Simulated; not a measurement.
A set of 12 reactions (substitution), with CCSD(T)/CBS values in kJ/mol:

```
                                                                                               reaction    ΔE
                                      `F[C@@H]([C@@H](Cl)Br)[C@@H](F)I` + HCl → `ClC(Cl)Br` + `FCC(F)I`  44.2
                                                                `COCCO` + `N#CCCO` → `COCCC#N` + `OCCO`   7.0
                                                `CC[CH2][SbH2]` + `OC(O)F` → `CCOC(O)F` + `[CH3][SbH2]`  33.9
                                        `CB(N)[SiH2]O` + `O[CH2][GaH2]` → `CO[CH2][GaH2]` + `NB[SiH2]O`  79.3
                                                                `CCC(O)O` + `N#CO` → `N#COC(O)O` + `CC`   8.5
                                                    `CCB(CC)CC` + `OC(F)(F)F` → `CCOC(F)(F)F` + `CCBCC`  66.8
                                                  `[CH3][GeH2][C]#N` + `C=N` → `C=NC#N` + `[CH3][GeH3]`  78.6
                                                   `CC1SS1` + `[SH][Mg][SH]` → `C[S][Mg][SH]` + `C1SS1`  48.9
                                                                  `CCCCOCCCC` + H–F → `CCCCF` + `CCCCO`   5.9
                                                       `O=COC[SiH2]Cl` + CH₃OH → `COCOC=O` + `[SiH3]Cl`  34.9
`CC[Se][Hf]([Cl])([Cl])[Cl]` + `[OH][Ga]([F])[Cl]` → `CC[O][Ga]([F])[Cl]` + `[Cl][Hf]([Cl])([Cl])[SeH]`  48.1
                                             `CC[AsH][SiH3]` + `O[SiH3]` → `CCO[SiH3]` + `[SiH3][AsH2]`  48.8
```

Program: an electronic-structure code. Geometries: PBE0-D4/def2-TZVP. ΔE: electronic, gas phase. CCSD(T)/CBS adds triple-zeta CCSD(T) − MP2 to the extrapolated MP2 energy (def2 sets, frozen cores). This one scheme is used for every species. DFT in def2-TZVPP. B3LYP here is the variant with VWN-RPA as its local correlation; programs differ in this. Elements past krypton have def2 core potentials. For As, Br, Ga, Ge, Hf, I, Mg, Sb, Se outer-core shells are correlated without core-valence functions, which leaves a few kJ/mol of doubt a bond. Scalar relativity is left out up to krypton. Each species was taken in one conformer, which may not be the lowest. Close contacts that the SMILES don't draw, and that count in the energies: H···Hf 2.67 Å in `CC[Se][Hf]([Cl])([Cl])[Cl]`.

**Question.** Give the mean, mean absolute and largest difference (level minus CCSD(T)/CBS, kJ/mol) for: PBE-D4, PBE0-D4, B3LYP-D4, ωB97X-V, ωB97M-V, B2PLYP, r2SCAN, HF/def2-TZVPP, MP2/def2-TZVPP, CCSD/def2-TZVPP, CCSD(T)/def2-TZVPP, SCS-MP2/def2-QZVPP, HF/CBS(def2), MP2/CBS(def2). (Best estimate.)

**Answer.** The calculation gave: 
| level | mean | mean absolute | largest |
| --- | --- | --- | --- |
| PBE-D4 | -7.1 | 7.1 | -30.0 |
| PBE0-D4 | -4.9 | 5.1 | -22.0 |
| B3LYP-D4 | -8.0 | 8.0 | -19.2 |
| ωB97X-V | -7.1 | 7.1 | -11.3 |
| ωB97M-V | -4.4 | 4.4 | -9.2 |
| B2PLYP | -7.6 | 7.8 | -12.7 |
| r2SCAN | -8.6 | 8.6 | -24.2 |
| HF/def2-TZVPP | -15.0 | 15.9 | -29.8 |
| MP2/def2-TZVPP | 3.8 | 4.5 | 13.1 |
| CCSD/def2-TZVPP | -2.1 | 3.5 | -7.0 |
| CCSD(T)/def2-TZVPP | -1.2 | 2.4 | -5.9 |
| SCS-MP2/def2-QZVPP | -0.3 | 2.2 | 3.9 |
| HF/CBS(def2) | -15.2 | 16.1 | -30.5 |
| MP2/CBS(def2) | 5.0 | 5.0 | 13.7 |

The largest T1 diagnostic in the set is 0.016, for `C=NC#N` (customary mark 0.02).

CCSD(T)/CBS is a level of theory with its own doubt, and the functionals carry their triple-zeta basis error, so these figures describe this set and don't rank the functionals.

Wall-clock times of runs on species here (2 to 27 atoms): PBE-D4/def2-TZVPP single point (48 runs), 0.2 to 16 s each on 2 to 5 threads, plus one NVIDIA H100 GPU for 7 of the runs; B3LYP-D4/def2-TZVPP single point (48 runs), 0.25 to 17 s each on 2 to 5 threads, plus one NVIDIA H100 GPU for 7 of the runs; wB97X-V/def2-TZVPP single point (48 runs), 0.4 to 19 s each on 2 to 5 threads, plus one NVIDIA H100 GPU for 7 of the runs; MP2/def2-QZVPP single point (37 runs), 2.7 s to 1.7 min each on 2 to 5 threads, plus one NVIDIA H100 GPU for 8 of the runs; CCSD(T)/def2-QZVPP single point (11 runs), 0.75 s to 9.1 min each on 2 to 4 threads, plus one NVIDIA H100 GPU for 3 of the runs; PBE0-D4/def2-TZVP vibrational analysis (37 runs), 1.2 s to 6.5 min each on 2 to 4 threads, plus one NVIDIA H100 GPU for 3 of the runs. They ran on various AMD EPYC, Arm Neoverse and Intel Xeon processors (where recorded). Some hosts and some GPUs were shared with other jobs. The program was a development build.
